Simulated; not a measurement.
Reaction (formal exchange of groups at a B–C bond): `BCB(C)F` + `COCCO` → `BCB(O)F` + `CCCOC`

Calculated with an electronic-structure code (gas phase, PBE0-D4/def2-TZVP geometries, no zero-point term in ΔE). CCSD(T)/CBS is the MP2 limit (def2-TZVPP, def2-QZVPP) plus CCSD(T) − MP2 in def2-TZVPP, frozen cores. DFT in def2-TZVPP. One conformer a species, not always the lowest.

`BCB(C)F`:

Z-matrix (Å, degrees):
```
C
B 1 1.574
B 1 1.546 2 107.7
H 1 1.098 2 104.8 3 115.6
H 1 1.091 2 109.9 3 -124.1
F 2 1.335 1 117.2 3 100.4
C 2 1.560 1 125.0 3 -80.4
H 3 1.197 1 121.3 2 -103.1
H 3 1.199 1 120.2 2 74.3
H 7 1.091 2 113.5 1 18.4
H 7 1.098 2 108.3 1 -100.6
H 7 1.093 2 111.8 1 142.8
```

`COCCO`:

Z-matrix (Å, degrees):
```
C
O 1 1.401
H 1 1.099 2 111.4
H 1 1.090 2 107.7 3 -119.5
H 1 1.099 2 111.4 3 121.2
C 2 1.407 1 112.9 3 -59.9
C 6 1.507 2 107.4 1 174.7
H 6 1.101 2 110.7 1 -64.7
H 6 1.100 2 110.1 1 55.0
O 7 1.407 6 111.7 2 -60.9
H 7 1.099 6 109.1 2 62.3
H 7 1.093 6 109.6 2 -179.6
H 10 0.963 7 106.4 6 50.7
```

`BCB(O)F`:

Z-matrix (Å, degrees):
```
C
B 1 1.583
B 1 1.544 2 106.5
H 1 1.090 2 108.6 3 123.6
H 1 1.097 2 105.6 3 -117.8
F 2 1.328 1 119.7 3 -109.3
O 2 1.352 1 124.5 3 70.0
H 3 1.200 1 119.9 2 -78.0
H 3 1.196 1 121.7 2 98.6
H 7 0.959 2 113.7 1 -1.4
```

`CCCOC`:

Z-matrix (Å, degrees):
```
C
C 1 1.518
H 1 1.094 2 111.4
H 1 1.094 2 111.4 3 -120.1
H 1 1.092 2 111.2 3 120.0
C 2 1.510 1 112.1 3 60.1
H 2 1.094 1 110.4 3 -178.8
H 2 1.094 1 110.4 3 -61.1
O 6 1.403 2 109.4 1 -180.0
H 6 1.103 2 110.2 1 58.9
H 6 1.103 2 110.2 1 -58.8
C 9 1.398 6 112.5 2 -180.0
H 12 1.090 9 107.7 6 -180.0
H 12 1.100 9 111.6 6 -60.6
H 12 1.100 9 111.6 6 60.6
```

```tsv
species	r2SCAN energy (Eh)
`BCB(C)F`	-229.98592
`COCCO`	-269.51883
`BCB(O)F`	-265.96162
`CCCOC`	-233.60549
```

(1) Work out ΔE.

Largest T1 diagnostic among the species: 0.013.

## Answers

(1) ΔE = (-265.96162) + (-233.60549) − (-229.98592) − (-269.51883) = -0.06236 Eh = -1.70 eV. CCSD(T)/CBS gives -1.73 eV.

From PBE to PBE0 (25 % exact exchange), in def2-TZVPP and without D4, ΔE moves by −0.04 eV.

Wall times of runs on species here (10 to 15 atoms): PBE0-D4/def2-TZVPP single point (4 runs), 2.1 to 4.1 s each on 2 to 4 threads; MP2/def2-QZVPP single point (4 runs), 17 to 36 s each on 2 to 4 threads, plus one NVIDIA H100 GPU for one of the runs; CCSD(T)/def2-TZVPP single point (4 runs), 14 s to 14 min each on 2 to 4 threads, plus one NVIDIA H100 GPU for one of the runs; PBE0-D4/def2-TZVP vibrational analysis (2 runs), 1.7 to 3.6 min each on 2 to 4 threads. They ran on various AMD EPYC, Arm Neoverse and Intel Xeon processors. The hosts and some GPUs were shared, so the times are rough. The program was a development build.
